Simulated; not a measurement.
Compare A (`C[Si@H]1C[C@H]1Cl`) with its isomer B (`C/C=C\[SiH2]Cl`).

Isolated molecules relaxed with PBE0-D4/def2-TZVP; ΔE leaves out vibrations. CCSD(T)/CBS is the MP2 limit (def2-TZVPP, def2-QZVPP) plus CCSD(T) − MP2 in def2-TZVPP, frozen cores. Functionals use def2-TZVPP. B3LYP here is the variant with VWN-RPA as its local correlation; programs differ in this. One conformer a species, not always the lowest.

A:

```xyz
12

C    -0.5683    0.7558   -1.5942
Si   -0.6704    0.3221    0.2070
C     0.0904   -1.2522    0.8155
C     0.8915    0.0154    1.1564
Cl    2.4824    0.1767    0.4077
H    -0.6035    1.8385   -1.7336
H    -1.3912    0.3100   -2.1570
H     0.3749    0.3874   -2.0022
H    -1.8125    0.8933    0.9569
H     0.5508   -1.8939    0.0695
H    -0.2978   -1.8094    1.6623
H     0.9535    0.2563    2.2116
```

B:

Z-matrix (Å, degrees):
```
C
C 1 1.487
H 1 1.091 2 112.8
H 1 1.095 2 110.2 3 -120.6
H 1 1.094 2 110.7 3 121.8
C 2 1.335 1 126.4 3 3.0
H 2 1.090 1 115.0 3 -177.8
Si 6 1.850 2 125.3 1 -1.4
H 6 1.088 2 117.6 1 178.6
Cl 8 2.067 6 111.2 2 73.2
H 8 1.482 6 109.8 2 -168.5
H 8 1.483 6 112.6 2 -45.8
```

Problem. Which isomer does CCSD(T)/CBS put lower? Give the gap. (Estimate.)

Solution. Computed: B, by 163.9 kJ/mol.

Problem. Give E(B) − E(A) in kJ/mol with PBE-D4, ωB97M-V, B3LYP-D4, B3LYP, PBE0-D4, MP2/def2-TZVPP, CCSD(T)/def2-TZVPP. (An estimate is asked.)

Solution. The program gave: PBE-D4 -143.1, ωB97M-V -156.0, B3LYP-D4 -169.0, B3LYP -169.0, PBE0-D4 -146.7, MP2/def2-TZVPP -158.6, CCSD(T)/def2-TZVPP -164.7. None reverses the order clearly.

Largest T1 diagnostic: 0.010.

In def2-TZVPP, CCSD(T) changes the Hartree–Fock value by +37.7 kJ/mol (the triples alone add +3.4 kJ/mol) and MP2 changes it by +43.8 kJ/mol. From PBE to PBE0 (25 % exact exchange), in def2-TZVPP and without D4, E(B) − E(A) moves by −3.5 kJ/mol.

Wall-clock times of runs on species here (12 atoms): PBE-D4/def2-TZVPP single point (2 runs), 2.8 to 3.6 s each; B3LYP-D4/def2-TZVPP single point (2 runs), 5.5 to 6.5 s each; B97M-V/def2-TZVPP single point, 11 s; MP2/def2-QZVPP single point (2 runs), 27 to 36 s each; PBE0-D4/def2-TZVP relaxation (2 runs), 52 to 55 s each; CCSD(T)/def2-TZVPP single point (2 runs), 3.3 min each. They ran on 4 threads of Arm Neoverse V1 or Arm Neoverse V2. The hosts were shared with other jobs. The program was a development build.
